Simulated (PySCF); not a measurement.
**How the electrostatic solvation energy scales with the dielectric constant**

System: C2H7BBrN (SMILES CN(C)BBr), singlet, geometry from GFN2-xTB. Level: HF/6-31G in PySCF. Sums are taken with unrounded values, so a last digit can differ.

IEF-PCM at a fixed geometry gives E(solvent) - E(gas) = -2.74 kcal/mol in methanol (ε = 32.613). Other solvents: dichloromethane (ε = 8.93), tetrahydrofuran (ε = 7.4257), chloroform (ε = 4.7113), n-hexane (ε = 1.8819).

Question: Estimate the other solvents by scaling with f(ε) = (ε - 1)/(2ε + 1) (Onsager, for a dipole).

Answer: f = 0.4774 for methanol; each estimate is -2.74 × f(ε)/0.4774.
| solvent | f(ε) | estimate (kcal/mol) | IEF-PCM run (kcal/mol) |
|---|---|---|---|
| dichloromethane | 0.4205 | -2.42 | -2.41 |
| tetrahydrofuran | 0.4054 | -2.33 | -2.32 |
| chloroform | 0.3561 | -2.05 | -2.04 |
| n-hexane | 0.1851 | -1.06 | -1.06 |
The scaling leaves out higher multipoles, the cavity's shape and the solute's polarisation. Cavity and dispersion terms are in neither column.
